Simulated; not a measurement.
C6H17NSi, charge +1, doublet, at a GFN2-xTB geometry (a state made from the parent by changing its charge; the spin is typed, not shown lowest). Base run: CAM-B3LYP/6-31G run with an electronic-structure code.

The program was given this input:
Input:
```yaml
crystal:
  periodic: [false, false, false]
  atoms:
    - {symbol: Si, position_ang: [-0.01280365, 2.18879526, -0.18627917]}
    - {symbol: N, position_ang: [0.02188909, 0.41201922, 0.05399972]}
    - {symbol: C, position_ang: [-1.25029624, -0.20089596, 0.27919509]}
    - {symbol: C, position_ang: [-1.60004484, -1.29130814, -0.74056402]}
    - {symbol: C, position_ang: [-1.42851966, -0.73997774, 1.71408142]}
    - {symbol: C, position_ang: [1.25981068, -0.28105033, -0.05624971]}
    - {symbol: C, position_ang: [1.59330711, -0.50713150, -1.55674238]}
    - {symbol: C, position_ang: [1.44402728, -1.57066339, 0.72462556]}
    - {symbol: H, position_ang: [1.37622806, 2.57807104, -0.38024368]}
    - {symbol: H, position_ang: [-0.60717396, 2.66359622, 1.06302803]}
    - {symbol: H, position_ang: [-0.87901816, 2.37253359, -1.34876903]}
    - {symbol: H, position_ang: [-1.98432013, 0.60553657, 0.16200038]}
    - {symbol: H, position_ang: [-0.97304555, -2.17269811, -0.65297651]}
    - {symbol: H, position_ang: [-2.62843927, -1.59569639, -0.56350001]}
    - {symbol: H, position_ang: [-1.52224493, -0.89469222, -1.74955941]}
    - {symbol: H, position_ang: [-0.96311608, -1.70990601, 1.84720966]}
    - {symbol: H, position_ang: [-2.49340687, -0.84537688, 1.90229303]}
    - {symbol: H, position_ang: [-1.01760649, -0.03709723, 2.43362875]}
    - {symbol: H, position_ang: [2.02272035, 0.42960777, 0.29364505]}
    - {symbol: H, position_ang: [0.93507282, -1.26376061, -1.97198634]}
    - {symbol: H, position_ang: [1.48063350, 0.41468404, -2.12064841]}
    - {symbol: H, position_ang: [2.62189953, -0.84607625, -1.63594491]}
    - {symbol: H, position_ang: [1.28686254, -1.40014775, 1.78641229]}
    - {symbol: H, position_ang: [2.46914550, -1.90638712, 0.58580249]}
    - {symbol: H, position_ang: [0.79213049, -2.37329626, 0.39344317]}
basis:
  gaussian:
    orbitals: 6-31G
hamiltonian:
  xc: cam_b3lyp
total_charge: 1
magnetization: {spin_polarized: true, initial_magnetization: 1}
```

Each row names what was changed in the base input (with any setting that the change needs).

| change | basis functions | E (Eh) | core-seconds (rough) |
|---|---|---|---|
| base | 110 | -582.53088 | 20 |
| basis = STO-3G | 61 | -575.82874 | 7 |
| basis = pcseg-0 | 110 | ? | 10 |
| basis = def2-SV(P) | 150 | -582.32011 | 20 |
| basis = 6-31G* | 158 | -582.64870 | 20 |
| basis = def2-SVP | 201 | -582.35823 | 30 |

**Question.** Complete the blanks.

**Answer.** 
- basis = pcseg-0, E (Eh): -581.55544

Totals compare only among sets that treat the same electrons; sets with core potentials leave the core out.
